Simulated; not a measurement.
The numbers below are computed, except where a source is named.
How relativity changes the ionisation of the californium ion Cf+ ([Rn] 5f10 7s1) to Cf2+ ([Rn] 5f10). Spin-unpolarised spherical Kohn-Sham, PBE, point nucleus unless stated (finite: rms radius 5.8435 fm), a radial shooting solver on a logarithmic mesh with Libxc functionals. A level marked "c x" has the speed of light scaled by that factor and shares open shells by 2j + 1; other Dirac levels either fill j = l - 1/2 first or share by 2j + 1.

| level | E(Cf+) (hartree) | E(Cf2+) (hartree) | IE (eV) | HOMO | <r> HOMO (bohr) |
|---|---|---|---|---|---|
| non-rel. | -29821.8421 | -29821.4662 | 10.228 | 7s | 4.234 |
| scalar-rel. | -32945.5045 | -32945.0514 | 12.329 | 7s | 3.580 |
| scalar-rel., finite nucleus | -32912.7102 | -32912.2580 | 12.304 | 7s | 3.586 |
| Dirac, 2j+1 shares | -33108.9275 | -33108.4739 | 12.343 | 7s1/2 | 3.582 |
| Dirac, low j first | -33109.0291 | -33108.5761 | 12.327 | 7s1/2 | 3.586 |
| Dirac, 2j+1 shares, finite nucleus | -33075.3078 | -33074.8551 | 12.318 | 7s1/2 | 3.588 |
| Dirac, c x 0.85 | -35279.1990 | -35278.6752 | 14.254 | 5f7/2 | 1.315 |
| Dirac, c x 1.5 | -31035.4876 | -31035.0867 | 10.907 | 7s1/2 | 3.989 |
| Dirac, c x 10 | -29846.2639 | -29845.8875 | 10.241 | 7s1/2 | 4.229 |

NIST Atomic Spectra Database: 12.0 eV (semi-empirical). The relativistic part of the total energy of Cf+ is -3253 hartree (Dirac, 2j+1 shares, finite nucleus), 11 % of the non-relativistic value. Spin polarisation and multiplet splitting of open shells are left out at every level.

Beside tabulated values, note that relativity, absent from the non-relativistic runs, is large for the heavy elements, and spin-unpolarised runs miss the spin-polarisation part of the exchange energy of open shells, and scalar-relativistic runs lack spin-orbit coupling.

Time and hardware: 18 timed runs behind this took 0.16 to 0.28 s of wall time each (median 0.24 s), on one thread (processor not recorded).
